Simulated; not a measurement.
Values are calculated unless marked as measured or tabulated.
Task: All-electron atom: Th in [Rn] 6d2 7s2. Level of theory: scalar-relativistic Kohn-Sham, PBE, spin-polarised, spherical densities, finite nucleus; open shells are filled with parallel spins first (spin-orbit coupling, left out, can overturn this in heavy ions); Fermi nuclear charge, rms radius 5.7848 fm (a radial shooting solver on a logarithmic mesh with Libxc functionals). Some entries of the table are withheld. Estimate them.

| orbital | occ. | eigenvalue (eV) | <r^2> (bohr^2) | <1/r> (bohr^-1) |
|---|---|---|---|---|
| 1s down | 1 | -109910.0 | 0.0002786 | 117.9 |
| 1s up | 1 | -109910.0 | 0.0002786 | 117.9 |
| 2s up | 1 | -20383.70 | 0.004174 | 27.78 |
| 2s down | 1 | -20383.68 | 0.004174 | 27.78 |
| 2p up | 3 | -17070.78 | 0.003689 | 23.49 |
| 2p down | 3 | -17070.75 | 0.003689 | 23.49 |
| 3s up | 1 | -5109.147 | 0.02673 | 10.26 |
| 3s down | 1 | -5109.137 | 0.02673 | 10.26 |
| 3p up | 3 | -4183.539 | 0.02843 | 9.045 |
| 3p down | 3 | -4183.528 | 0.02843 | 9.045 |
| 3d up | 5 | -3350.204 | 0.02364 | 8.413 |
| 3d down | 5 | -3350.185 | 0.02364 | 8.413 |
| 4s up | 1 | -1284.469 | 0.1242 | 4.469 |
| 4s down | 1 | -1284.447 | 0.1242 | 4.469 |
| 4p up | 3 | -981.6386 | 0.1442 | 3.953 |
| 4p down | 3 | -981.6179 | 0.1442 | 3.953 |
| 4d up | 5 | -666.6250 | 0.1581 | 3.570 |
| 4d down | 5 | -666.5999 | 0.1581 | 3.570 |
| 4f up | 7 | -329.3703 | 0.1610 | 3.221 |
| 4f down | 7 | -329.3428 | 0.1610 | 3.221 |
| 5s up | 1 | -282.8215 | 0.5437 | 1.994 |
| 5s down | 1 | -282.7392 | 0.5437 | 1.994 |
| 5p up | 3 | -190.5314 | 0.6908 | 1.725 |
| 5p down | 3 | -190.4567 | 0.6909 | 1.724 |
| 5d up | 5 | -90.8490 | 0.9795 | 1.420 |
| 5d down | 5 | -90.7834 | 0.9787 | 1.421 |
| 6s up | 1 | -45.8855 | 2.644 | 0.8536 |
| 6s down | 1 | -45.5328 | 2.616 | 0.8585 |
| 6p up | 3 | -23.5673 | 3.992 | 0.6844 |
| 6p down | 3 | -22.9004 | 3.932 | 0.6911 |
| 7s up | 1 | -4.6986 | 18.12 | (1) |
| 7s down | 1 | -3.9578 | 19.51 | (2) |
| 6d up | 2 | -3.4583 | (3) | 0.4143 |
| 6d down | 0 | -2.5411 | (4) | 0.4057 |

Result: 
(1) 7s up <1/r> (bohr^-1): 0.3134
(2) 7s down <1/r> (bohr^-1): 0.3021
(3) 6d up <r^2> (bohr^2): 11.35
(4) 6d down <r^2> (bohr^2): 12.35

Cost: the run behind this needed 5.8 s of wall time on one thread (processor not recorded).
